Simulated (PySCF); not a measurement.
C₂H₃S, doublet, geometry from GFN2-xTB. Base run: PySCF with M06L/6-31G**.

Geometry (Å):
```xyz
6

C      0.0529    -0.7236    -0.7757
S     -0.0490    -0.0746     0.8086
C     -0.0353     0.7295    -0.8348
H      0.8360    -1.3717    -1.1163
H      0.8272     1.3516    -1.0600
H     -0.9850     1.1775    -1.0984
```
Charge 0, spin multiplicity 2.
Orbitals are unrestricted.
All else is at PySCF's defaults.
Base energy -476.08748 Eh.

The base run was repeated with changes; each row names its change, and settings that it needs were set with it.

```
change                                     ΔE vs base (µEh)  grid points  electrons on the grid
-----------------------------------------  ----------------  -----------  ---------------------
base                                                    0.0        76544               31.00000
grids.prune = dft.gen_grid.treutler_prune               107        67952               31.00000
small_rho_cutoff = 0                                    0.0        76544               31.00000
grids.atom_grid = (75, 302)                            23.2        86400               31.00000
grids.atom_grid = (50, 194)                             722        39360               30.99999
grids.level = 2                                        36.7        50280               31.00000
grids.level = 7                                        17.2       408848               31.00000
grids.becke_scheme = stratmann                          2.5        76544               31.00000
grids.radi_method = delley                             38.8        81488               31.00000
grids.atom_grid = (30, 110)                            3996        14736               31.00000
grids.radi_method = gauss_chebyshev                    68.9        74672               31.00000
```

Open shells are given as the SCF converged; they aren't shown to be the lowest states, and a large step between rows can be another state.
